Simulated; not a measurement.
Reactions of `BOBF`.

Isolated molecules relaxed with PBE0-D4/def2-TZVP; ΔE leaves out vibrations. CBS: MP2 limit from def2 TZ/QZ plus the TZ coupled-cluster correction, frozen cores. This one scheme is used for every species. Functionals use def2-TZVPP. Elements past krypton have def2 core potentials. For In outer-core shells are correlated without core-valence functions, which leaves a few kJ/mol of doubt a bond. Each species was taken in one conformer, which may not be the lowest. Close contacts that the SMILES don't draw, and that count in the energies: O···B 1.66 Å in `BC(C)(C)O`.

```csv
reaction,CCSD(T)/CBS(def2) (kcal/mol)
`BOBF` + `[AlH]1[SiH2][S]1` → `[BH2][Al]1[SiH2][S]1` + `OBF`,30.9
`BOBF` + `C=C(F)[SiH3]` → `BOB[SiH3]` + `C=C(F)F`,57.2
`BOBF` + `CC(C)(C)O` → `BC(C)(C)O` + `COBF`,?
`BOBF` + H₂ → `BOB` + H–F,32.6
`BOBF` + `NC[SiH2][AlH2]` → `BOB[SiH2][AlH2]` + `NCF`,?
`BOBF` + `C=C[O][InH2]` → `FB[O][InH2]` + `BOC=C`,-9.3
`BOBF` + `O[SiH2][SiH3]` → `FBO[SiH2][SiH3]` + `BO`,-7.5
`BOBF` + `FCS` → `FBSCF` + `BO`,10.7
`BOBF` + `F[SiH2]N[SiH3]` → `BN([SiH3])[SiH2]F` + `OBF`,?
`BOBF` + `CCS[SiH2]C` → `BS[SiH2]C` + `CCOBF`,12.6
```

Problem. Fill in the missing values. (An estimate is asked.)

Solution. The calculation gave: `BOBF` + `CC(C)(C)O` → `BC(C)(C)O` + `COBF`: +42.0 kcal/mol; `BOBF` + `NC[SiH2][AlH2]` → `BOB[SiH2][AlH2]` + `NCF`: +45.9 kcal/mol; `BOBF` + `F[SiH2]N[SiH3]` → `BN([SiH3])[SiH2]F` + `OBF`: -1.2 kcal/mol.

Largest T1 diagnostic: 0.017, for `C=C[O][InH2]`.

Wall times of runs on species here (2 to 15 atoms): PBE0-D4/def2-TZVPP single point (29 runs), 0.05 to 6 s each on 2 to 4 threads, plus one NVIDIA H100 GPU for one of the runs; PBE0-D4/def2-TZVP vibrational analysis (24 runs), 0.15 s to 3.1 min each on 2 to 4 threads, plus one NVIDIA H100 GPU for 2 of the runs. They ran on various AMD EPYC, Arm Neoverse and Intel Xeon processors (where recorded). Some hosts and some GPUs were shared, so the times are rough. The program was a development build.
